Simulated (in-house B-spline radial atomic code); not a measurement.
Spin-orbit splittings of orbital energies (j = l + 1/2 less j = l - 1/2) and ratios of mean radii (lower j over upper j) along the 43-electron series, configuration [Kr] 4d7. Computed with a radial B-spline atomic code at the basis-set limit: Dirac-Hartree-Fock, average of the configuration, finite nuclei.

For ions that NIST doesn't list, the configuration is carried over from the isoelectronic series.

```csv
ion,Z,splitting of 3d (eV),radius ratio of 3d,splitting of 4p (eV),radius ratio of 4p,splitting of 4d (eV),radius ratio of 4d
Bk54+,97,236.25,0.95848,388.6,0.90654,75.803,0.97381
Cf55+,98,247.94,0.95757,411.92,0.90413,79.919,0.97325
Es56+,99,260.07,0.95665,436.47,0.90165,84.203,0.97268
Fm57+,100,272.65,0.95573,462.31,0.89911,88.66,0.9721
Md58+,101,285.7,0.95479,489.52,0.89651,93.294,0.97152
No59+,102,299.22,0.95384,518.16,0.89384,98.11,0.97093
Lr60+,103,?,?,?,?,?,?
Rf61+,104,327.73,0.95191,580.03,0.88829,108.31,0.96972
Db62+,105,?,?,?,?,?,?
Sg63+,106,358.29,0.94993,648.63,0.88243,119.3,0.96849
Bh64+,107,374.36,0.94892,685.68,0.87939,125.1,0.96786
Hs65+,108,390.99,0.9479,724.71,0.87626,131.12,0.96722
Mt66+,109,408.18,0.94687,765.78,0.87305,137.35,0.96657
Ds67+,110,425.95,0.94583,809.06,0.86975,143.81,0.96592
Rg68+,111,444.31,0.94478,854.69,0.86635,150.5,0.96525
Cn69+,112,463.28,0.94371,902.77,0.86286,157.43,0.96458
Fl71+,114,503.07,0.94155,1006.93,0.85557,172.01,0.96322
Mc72+,115,523.92,0.94045,1063.36,0.85175,179.68,0.96252
Lv73+,116,545.44,0.93934,1122.87,0.84783,187.6,0.96182
Ts74+,117,?,?,?,?,?,?
Og75+,118,590.51,0.93708,1252.12,0.83961,204.26,0.96039
```

Q: Fill in the row of Lr60+.

A: splitting of 3d (eV): 313.22; radius ratio of 3d: 0.95288; splitting of 4p (eV): 548.29; radius ratio of 4p: 0.8911; splitting of 4d (eV): 103.11; radius ratio of 4d: 0.97033.

Q: Fill in the row of Db62+.

A: splitting of 3d (eV): 342.74; radius ratio of 3d: 0.95092; splitting of 4p (eV): 613.45; radius ratio of 4p: 0.8854; splitting of 4d (eV): 113.7; radius ratio of 4d: 0.96911.

Q: Fill in the row of Ts74+.

A: splitting of 3d (eV): 567.63; radius ratio of 3d: 0.93821; splitting of 4p (eV): 1185.73; radius ratio of 4p: 0.84378; splitting of 4d (eV): 195.79; radius ratio of 4d: 0.96111.

Q: With what power of Z does the column «splitting of 4d (eV)» change over this range?

A: A fit of the logarithm of its size against log Z from Z = 97 to 118 has slope 5.06. An unscreened hydrogenic electron would give 4 at low Z; screening makes the apparent power larger near the neutral end, and relativity raises it again at high Z.

Time and hardware: 21 timed runs behind this took 0.47 to 1.3 s of wall time each (median 0.7 s), on one thread (processor not recorded).
